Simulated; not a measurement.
Reactions of `CC[Se]C=N`.

Calculated with an electronic-structure code (gas phase, PBE0-D4/def2-TZVP geometries, no zero-point term in ΔE). CBS: MP2 limit from def2 TZ/QZ plus the TZ coupled-cluster correction, frozen cores. This one scheme is used for every species. DFT in def2-TZVPP. Triplets are unrestricted, without spin–orbit coupling. def2 core potentials past Kr. For Se, W outer-core shells are correlated without core-valence functions, which leaves a few kJ/mol of doubt a bond. Scalar relativity is left out up to krypton. One conformer a species, not always the lowest.

```
                                                                            reaction  ωB97X-V (eV)  MP2/CBS(def2) (eV)  CCSD(T)/CBS(def2) (eV)
                         `CC[Se]C=N` + `OB(O)[SiH2]F` → `CC[Se]B(O)O` + `N=C[SiH2]F`         -0.89               -0.96                   -0.94
                                            `CC[Se]C=N` + `BO` → `BOC=N` + `CC[SeH]`          0.12                0.31                    0.23
                                 `CC[Se]C=N` + `FB[SiH3]` → `CC[Se]BF` + `N=C[SiH3]`         -1.05               -1.14                   -1.10
                                   `CC[Se]C=N` + `C[SiH3]` → `C[Se]C=N` + `CC[SiH3]`          0.18                0.23                    0.22
                                               `CC[Se]C=N` + CH₄ → `CC[Se]C` + `C=N`          0.38                0.44                    0.39
                                        `CC[Se]C=N` → `[CH2]` (triplet) + `C[Se]C=N`          4.68                4.76                    4.61
`CC[Se]C=N` + `[NH]=[W](=[NH])([OH])[Cl]` → `C[O][W](=[NH])(=[NH])[Cl]` + `C[Se]C=N`          0.51                0.62                    0.58
             `CC[Se]C=N` + `[NH2][AlH][NH2]` → `N=C[SeH]` + `C[CH2][Al]([NH2])[NH2]`         -0.16               -0.09                   -0.13
                                                 `CC[Se]C=N` + H₂ → `C[Se]C=N` + CH₄         -0.65               -0.56                   -0.60
                       `CC[Se]C=N` + `C=CB(C)[SiH3]` → `CC[Se][SiH3]` + `C=CB(C)C=N`         -1.00               -1.07                   -1.04
```

Largest T1 diagnostic: 0.020, for `[NH]=[W](=[NH])([OH])[Cl]`.

Wall times of runs on species here (2 to 14 atoms): PBE0-D4/def2-TZVPP single point (26 runs), 0.05 to 11 s each on 2 to 4 threads, plus one NVIDIA H100 GPU for 2 of the runs; wB97X-V/def2-TZVPP single point (26 runs), 0.15 to 12 s each on 2 to 4 threads, plus one NVIDIA H100 GPU for 2 of the runs; CCSD(T)/def2-TZVPP single point (26 runs), 0.1 s to 10 min each on 2 to 4 threads, plus one NVIDIA H100 GPU for 2 of the runs; PBE0-D4/def2-TZVP vibrational analysis (21 runs), 0.15 s to 3.3 min each on 2 to 4 threads. They ran on various AMD EPYC, Arm Neoverse and Intel Xeon processors (where recorded). Some hosts and some GPUs were shared, and the program was a development build.
